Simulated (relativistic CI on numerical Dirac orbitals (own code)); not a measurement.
Zn8+: computed level list

Calculated at this level of theory: Dirac-Coulomb-Breit CI, orbitals from a KLI potential per configuration, QED by a radiative potential, unscaled Slater integrals (own radial code, finite nucleus).

Configurations in the expansion (outside the closed core [Ne]): 3s²3p⁶3d⁴, 3s²3p⁵3d⁵, 3s²3p⁶3d³4s, 3s3p⁶3d⁵, 3s²3p⁶3d³4p, 3s²3p⁶3d³4d, 3s²3p⁶3d²4s4p, 3s²3p⁶3d³4f, 3s²3p⁶3d³5s, 3s²3p⁶3d³5p, 3s²3p⁶3d²4p4d, 3s²3p⁶3d³5d, 3s²3p⁵3d⁴4s, 3s²3p⁶3d³5f, 3s²3p⁶3d³6s, 3s²3p⁶3d³5g, 3s²3p⁶3d³6p, 3s²3p⁵3d⁴4p, 3s²3p⁶3d³6d, 3s²3p⁵3d⁴4d, 3s3p⁶3d⁴4s, 3s3p⁶3d⁴5s, 3s3p⁶3d⁴6s, 3s²3p⁶3d²4s², 3s²3p⁶3d4s²4p, 3s²3p⁶3d4s²4d, 3s²3p⁶3d4s²4f, 3p⁶3d⁶, 3p⁵3d⁷, 3s²3p⁶3d²4p², 3s²3p⁶3d4s4p², 3s²3p⁶3d4p³, 3s²3p⁶3d4p²4d, 3s²3p⁶3d4p²4f, 3s²3p⁶3d²4s4d, 3s²3p⁶3d4s4p4d, 3s²3p⁶3d4s4d², 3s²3p⁶3d4s4d4f, 3s²3p⁶3d²4d², 3s²3p⁶3d4p4d², 3s²3p⁶3d4d³, 3s²3p⁶3d4d²4f, 3s3p⁶3d³4s², 3s3p⁶3d²4s²4p, 3s3p⁶3d²4s²4d, 3s3p⁶3d²4s²4f. Double excitations out of closed p, d and f shells are left out; levels of such configurations are missing from the list, as are those of other unlisted configurations, and high levels can miss mixing partners. These lack a partner that the ground configuration has and come out too high: 3s²3p⁵3d⁴4s, 3s²3p⁵3d⁴4p, 3s²3p⁵3d⁴4d.

The lowest level is 3s²3p⁶3d⁴ ⁵D0, with 99 % of that term; Hund's rules for 3s²3p⁶3d⁴ give ⁵D with J = 0, in agreement.

| No. | Configuration | Term | J | E (eV) | % | Next component (%) | Landé g | Lifetime (s) |
| --- | --- | --- | --- | --- | --- | --- | --- | --- |
| 1 | 3s²3p⁶3d⁴ | ⁵D | 0 | 0.0000 | 99 | 1 ³P |  |  |
| 2 | 3s²3p⁶3d⁴ | ⁵D | 1 | 0.0595 | 99 | 1 ³P | 1.500 | 1.69e+02 |
| 3 | 3s²3p⁶3d⁴ | ⁵D | 2 | 0.1685 | 99 |  | 1.500 | 2.62e+01 |
| 4 | 3s²3p⁶3d⁴ | ⁵D | 3 | 0.3152 | 100 |  | 1.499 | 1.31e+01 |
| 5 | 3s²3p⁶3d⁴ | ⁵D | 4 | 0.4898 | 99 | 1 ³F | 1.499 | 1.33e+01 |
| 6 | 3s²3p⁶3d⁴ | ³P | 0 | 4.9768 | 96 | 3 ¹S |  | 4.08e-02 |
| 7 | 3s²3p⁶3d⁴ | ³H | 4 | 5.0649 | 92 | 4 ³G | 0.821 | 2.71e+00 |
| 8 | 3s²3p⁶3d⁴ | ³H | 5 | 5.1965 | 96 | 4 ³G | 1.039 | 3.11e+01 |
| 9 | 3s²3p⁶3d⁴ | ³H | 6 | 5.3175 | 99 | 1 ¹I | 1.164 | 5.01e+01 |
| 10 | 3s²3p⁶3d⁴ | ³P | 1 | 5.3435 | 99 | 1 ⁵D | 1.495 | 4.85e-02 |
| 11 | 3s²3p⁶3d⁴ | ³F | 3 | 5.6450 | 82 | 18 ³G | 1.024 | 9.39e-02 |
| 12 | 3s²3p⁶3d⁴ | ³F | 2 | 5.6582 | 99 | 1 ¹D | 0.668 | 1.64e-01 |
| 13 | 3s²3p⁶3d⁴ | ³F | 4 | 5.7020 | 83 | 11 ³G | 1.206 | 6.82e-02 |
| 14 | 3s²3p⁶3d⁴ | ³P | 2 | 5.8846 | 98 | 1 ³D | 1.494 | 7.83e-02 |
| 15 | 3s²3p⁶3d⁴ | ³G | 3 | 6.2412 | 82 | 18 ³F | 0.809 | 2.89e-01 |
| 16 | 3s²3p⁶3d⁴ | ³G | 4 | 6.3446 | 84 | 11 ³F | 1.067 | 4.21e-01 |
| 17 | 3s²3p⁶3d⁴ | ³G | 5 | 6.4371 | 96 | 4 ³H | 1.193 | 4.42e-01 |
| 18 | 3s²3p⁶3d⁴ | ³D | 3 | 7.6640 | 99 |  | 1.331 | 9.68e-02 |
| 19 | 3s²3p⁶3d⁴ | ¹I | 6 | 7.7096 | 99 | 1 ³H | 1.001 | 2.27e-01 |
| 20 | 3s²3p⁶3d⁴ | ³D | 2 | 7.7176 | 96 | 2 ¹D | 1.167 | 1.05e-01 |
| 21 | 3s²3p⁶3d⁴ | ³D | 1 | 7.7885 | 99 | 1 ³P | 0.504 | 8.58e-02 |
| 22 | 3s²3p⁶3d⁴ | ¹G | 4 | 7.7909 | 93 | 4 ³F | 1.005 | 6.41e-02 |
| 23 | 3s²3p⁶3d⁴ | ¹S | 0 | 8.5244 | 97 | 3 ³P |  | 4.29e-02 |
| 24 | 3s²3p⁶3d⁴ | ¹D | 2 | 9.8312 | 97 | 1 ³D | 1.002 | 4.97e-02 |
| 25 | 3s²3p⁶3d⁴ | ¹F | 3 | 10.9841 | 97 | 2 ³F | 1.002 | 1.01e-01 |
| 26 | 3s²3p⁶3d⁴ | ³P | 2 | 12.9115 | 99 |  | 1.497 | 4.07e-02 |
| 27 | 3s²3p⁶3d⁴ | ³F | 4 | 13.0364 | 99 | 1 ¹G | 1.248 | 2.81e-02 |
| 28 | 3s²3p⁶3d⁴ | ³F | 2 | 13.0797 | 99 |  | 0.668 | 2.59e-02 |
| 29 | 3s²3p⁶3d⁴ | ³F | 3 | 13.1082 | 98 | 2 ¹F | 1.081 | 3.16e-02 |
| 30 | 3s²3p⁶3d⁴ | ³P | 1 | 13.3038 | 100 |  | 1.500 | 3.37e-02 |
| 31 | 3s²3p⁶3d⁴ | ³P | 0 | 13.4941 | 99 |  |  | 3.95e-02 |
| 32 | 3s²3p⁶3d⁴ | ¹G | 4 | 14.8617 | 99 | 1 ³F | 1.001 | 2.83e-02 |
| 33 | 3s²3p⁶3d⁴ | ¹D | 2 | 19.5480 | 99 |  | 0.999 | 7.69e-03 |
| 34 | 3s²3p⁶3d⁴ | ¹S | 0 | 25.4034 | 99 |  |  | 4.05e-03 |
| 35 | 3s²3p⁵3d⁵ | ⁷P° | 4 | 65.1734 | 100 |  | 1.750 | 1.95e-06 |
| 36 | 3s²3p⁵3d⁵ | ⁷P° | 3 | 66.4573 | 97 | 3 ⁵P° | 1.910 | 7.58e-09 |
| 37 | 3s²3p⁵3d⁵ | ⁷P° | 2 | 67.6178 | 96 | 4 ⁵P° | 2.315 | 7.74e-09 |
| 38 | 3s²3p⁵3d⁵ | ⁵P° | 1 | 71.8338 | 99 |  | 2.496 | 9.15e-09 |
| 39 | 3s²3p⁵3d⁵ | ⁵G° | 6 | 72.3583 | 94 | 5 ⁵H° | 1.326 | 3.13e-08 |
| 40 | 3s²3p⁵3d⁵ | ⁵P° | 2 | 72.4435 | 94 | 4 ⁷P° | 1.847 | 2.63e-09 |
| 41 | 3s²3p⁵3d⁵ | ⁵G° | 5 | 72.5806 | 93 | 5 ⁵H° | 1.258 | 6.67e-09 |
| 42 | 3s²3p⁵3d⁵ | ⁵G° | 4 | 72.8016 | 93 | 4 ⁵H° | 1.142 | 4.01e-09 |
| 43 | 3s²3p⁵3d⁵ | ⁵G° | 3 | 73.0028 | 93 | 3 ³F° | 0.919 | 3.30e-09 |
| 44 | 3s²3p⁵3d⁵ | ⁵P° | 3 | 73.1589 | 94 | 3 ⁷P° | 1.664 | 1.24e-09 |
| 45 | 3s²3p⁵3d⁵ | ⁵G° | 2 | 73.1710 | 94 | 5 ³F° | 0.351 | 3.29e-09 |
| 46 | 3s²3p⁵3d⁵ | ⁵D° | 4 | 73.6115 | 88 | 10 ⁵F° | 1.483 | 4.24e-10 |
| 47 | 3s²3p⁶3d³4s | ⁵F | 1 | 74.1600 | 99 | 1 3s²3p⁵3d⁴4p ⁵F | 0.000 | 1.18e-06 |
| 48 | 3s²3p⁵3d⁵ | ⁵S° | 2 | 74.2595 | 93 | 3 ³P° | 1.977 | 3.11e-09 |
| 49 | 3s²3p⁶3d³4s | ⁵F | 2 | 74.2687 | 98 | 1 3s²3p⁵3d⁴4p ⁵F | 0.999 | 1.18e-06 |
| 50 | 3s²3p⁵3d⁵ | ⁵F° | 5 | 74.3162 | 99 | 1 ⁵G° | 1.398 | 1.96e-10 |
| 51 | 3s²3p⁵3d⁵ | ⁵D° | 3 | 74.3397 | 83 | 13 ⁵F° | 1.466 | 2.49e-10 |
| 52 | 3s²3p⁶3d³4s | ⁵F | 3 | 74.4301 | 99 | 1 3s²3p⁵3d⁴4p ⁵F | 1.249 | 1.17e-06 |
| 53 | 3s²3p⁶3d³4s | ⁵F | 4 | 74.6374 | 99 | 1 3s²3p⁵3d⁴4p ⁵F | 1.349 | 1.17e-06 |
| 54 | 3s²3p⁵3d⁵ | ⁵H° | 7 | 74.8766 | 100 |  | 1.285 | 4.35e-06 |
| 55 | 3s²3p⁶3d³4s | ⁵F | 5 | 74.8811 | 99 | 1 ³G | 1.399 | 1.17e-06 |
| 56 | 3s²3p⁵3d⁵ | ⁵F° | 4 | 75.0242 | 85 | 11 ⁵D° | 1.362 | 1.55e-10 |
| 57 | 3s²3p⁵3d⁵ | ⁵D° | 2 | 75.0282 | 83 | 12 ⁵F° | 1.440 | 1.87e-10 |
| 58 | 3s²3p⁵3d⁵ | ⁵D° | 1 | 75.5953 | 88 | 7 ⁵F° | 1.398 | 1.58e-10 |
| 59 | 3s²3p⁵3d⁵ | ⁵F° | 3 | 75.6002 | 80 | 14 ⁵D° | 1.278 | 1.25e-10 |
| 60 | 3s²3p⁵3d⁵ | ⁵H° | 6 | 75.6837 | 92 | 4 ⁵G° | 1.217 | 2.78e-09 |
| 61 | 3s²3p⁶3d³4s | ³F | 2 | 75.8472 | 98 | 1 3s²3p⁵3d⁴4p ³F | 0.669 | 5.05e-07 |
| 62 | 3s²3p⁵3d⁵ | ⁵D° | 0 | 75.9359 | 95 | 5 ³P° |  | 1.54e-10 |
| 63 | 3s²3p⁵3d⁵ | ⁵F° | 2 | 76.0687 | 82 | 13 ⁵D° | 1.052 | 1.00e-10 |
| 64 | 3s²3p⁶3d³4s | ³F | 3 | 76.1225 | 98 | 1 3s²3p⁵3d⁴4p ³F | 1.083 | 5.06e-07 |
| 65 | 3s²3p⁵3d⁵ | ⁵H° | 5 | 76.3309 | 90 | 5 ³H° | 1.105 | 1.61e-09 |
| 66 | 3s²3p⁵3d⁵ | ⁵F° | 1 | 76.4275 | 91 | 7 ⁵D° | 0.117 | 8.00e-11 |
| 67 | 3s²3p⁶3d³4s | ³F | 4 | 76.4438 | 98 | 1 ¹G | 1.247 | 5.04e-07 |
| 68 | 3s²3p⁵3d⁵ | ³F° | 4 | 76.5997 | 87 | 9 ⁵H° | 1.212 | 7.06e-10 |
| 69 | 3s²3p⁵3d⁵ | ⁵H° | 4 | 76.9029 | 81 | 8 ³F° | 0.940 | 1.22e-09 |
| 70 | 3s²3p⁵3d⁵ | ³F° | 3 | 77.1506 | 80 | 14 ⁵H° | 1.001 | 5.52e-10 |

Energies count from the lowest computed level; ° marks odd parity; lifetimes are radiative, by E1, M1, E2 decay to levels of this space only.

The mean weight of the leading LS term, summed over parents, in these 70 levels is 94 %, and that of the leading jj configuration (from the same eigenvectors) 48 %, so LS coupling describes them better.

At this charge configurations can still be misplaced by up to about 7 % of their energy. Terms inside the open d or f shell come out 10 to 20 % too wide with unscaled integrals.

Landé's interval rule says that E(J) − E(J−1) = AJ with one A. For the ground term the intervals give A = 480.1, 439.4, 394.4, 352.2 cm⁻¹ for J = 1, 2, 3, 4; the multiplet is regular.

The run behind this took 11 s of wall time on one thread of AMD EPYC 7B13 (Zen 3). The host was shared with other jobs.
